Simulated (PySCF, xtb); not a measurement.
C₃H₅GeNO, SMILES C=[CH][Ge@@H]1[N]=C[O]1. One conformer was computed; it need not be the lowest.

Harmonic wavenumbers (cm⁻¹) from GFN2-xTB in xtb 6.7.1 at its own minimum, in rising order: 21, 85, 132, 275, 335, 401, 445, 469, 522, 527, 636, 843, 911, 912, 975, 1007, 1168, 1216, 1239, 1386, 1574, 1641, 1775, 3007, 3047, 3066, 3092.

Q: What does PBE0-D3(BJ)/def2-SVP (PySCF 2.14.0) give at its own minimum? (Estimate from the structure and the level; the computed values follow.)

A: 85, 118, 168, 303, 431, 479, 521, 541, 602, 634, 743, 923, 999, 1008, 1012, 1031, 1174, 1264, 1301, 1410, 1636, 1678, 2175, 3140, 3147, 3187, 3250. Paired by order, the mean absolute difference is 83 cm⁻¹ and the zero-point energies are 43.9 and 47.1 kcal/mol.
